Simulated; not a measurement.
Reaction (isomerisation): `N[SiH2]C[Si](N)(F)F` → `N[Si@H](F)C[Si@@H](N)F`

Program: an electronic-structure code. Geometries: PBE0-D4/def2-TZVP. ΔE: electronic, gas phase. CCSD(T)/CBS adds triple-zeta CCSD(T) − MP2 to the extrapolated MP2 energy (def2 sets, frozen cores). DFT in def2-TZVPP. B3LYP here is the variant with VWN-RPA as its local correlation; programs differ in this. Each species was taken in one conformer, which may not be the lowest.

```
                 species  B3LYP-D4 energy (Eh)
   `N[SiH2]C[Si](N)(F)F`            -931.57846
`N[Si@H](F)C[Si@@H](N)F`            -931.57867
```

Question: Work out ΔE.

Answer: ΔE = (-931.57867) − (-931.57846) = -0.00021 Eh = -0.6 kJ/mol. CCSD(T)/CBS gives -0.6 kJ/mol.

Largest T1 diagnostic among the species: 0.011.

Wall times of runs on species here: PBE0-D4/def2-TZVP relaxation (2 runs), 23 s to 2.7 min each. They ran on one NVIDIA H100 GPU, with 2 threads of AMD EPYC 7R13. Shared hosts and GPUs; development build.
